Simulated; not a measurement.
`[F][Ti]([F])([SH])[Cl]` + `CC(=O)O[SiH3]` → `[CH3][Ti]([F])([F])[Cl]` + `O=C(S)O[SiH3]` at 600 K and 1 bar (redistribution).

Calculated with an electronic-structure code (gas phase, PBE0-D4/def2-TZVP geometries, no zero-point term in ΔE). CCSD(T)/CBS adds triple-zeta CCSD(T) − MP2 to the extrapolated MP2 energy (def2 sets, frozen cores). For Ti outer-core shells are correlated without core-valence functions, which leaves a few kJ/mol of doubt a bond. Scalar relativity is left out up to krypton. One conformer a species, not always the lowest.

| species | CCSD(T)/CBS energy (Eh) | H − E (kJ/mol) | S (J/(mol·K)) |
| --- | --- | --- | --- |
| `[F][Ti]([F])([SH])[Cl]` | -1906.90100 | 95.8 | 444.4 |
| `CC(=O)O[SiH3]` | -519.18600 | 263.0 | 428.1 |
| `[CH3][Ti]([F])([F])[Cl]` | -1548.34863 | 167.2 | 448.7 |
| `O=C(S)O[SiH3]` | -877.69448 | 186.8 | 424.1 |

H − E and S are ideal-gas, rigid-rotor, harmonic terms from PBE0-D4/def2-TZVP, for one conformer and one mirror image of each species. 1 Eh = 2625.50 kJ/mol, R = 8.31446 J/(mol·K).

Task: By hand: ΔE, ΔH, ΔS and ΔG.

Result: ΔE = (-1548.34863) + (-877.69448) − (-1906.90100) − (-519.18600) = 0.04389 Eh = 115.2 kJ/mol. Δ(H − E) = 167.2 + 186.8 − 95.8 − 263.0 = -4.8, so ΔH = 110.4 kJ/mol. ΔS = 448.7 + 424.1 − 444.4 − 428.1 = 0.3 J/(mol·K). ΔG = 110.4 − 600 × (0.3)/1000 = 110.2 kJ/mol.

Task: By hand: the equilibrium constant, and the temperature at which ΔG would vanish if ΔH and ΔS stayed fixed.

Result: log₁₀ K = −ΔG/(RT ln 10) = -9.6. ΔG = 0 at ΔH/ΔS = 368000 K, far beyond where these terms or the molecules hold.

The number of gas molecules stays the same, so ΔS is small and ΔH decides. A doubt of 5 kJ/mol in ΔE shifts log₁₀ K by 0.4 here. Other conformers and mirror images would add mixing entropy, several J/(mol·K) or more a flexible species. These are equilibria of isolated gas molecules and say nothing of rates. Largest T1 diagnostic: 0.025 (customary marks: 0.02 for closed shells, 0.045 for open ones).

Wall-clock times of runs on species here (6 to 11 atoms): PBE0-D4/def2-TZVP relaxation (4 runs), 23 to 29 s each; PBE0-D4/def2-TZVP vibrational analysis (4 runs), 84 s to 2.3 min each. They ran on 4 threads of Arm Neoverse V1 or Arm Neoverse V2 (where recorded). Some hosts were shared with other jobs. The program was a development build.
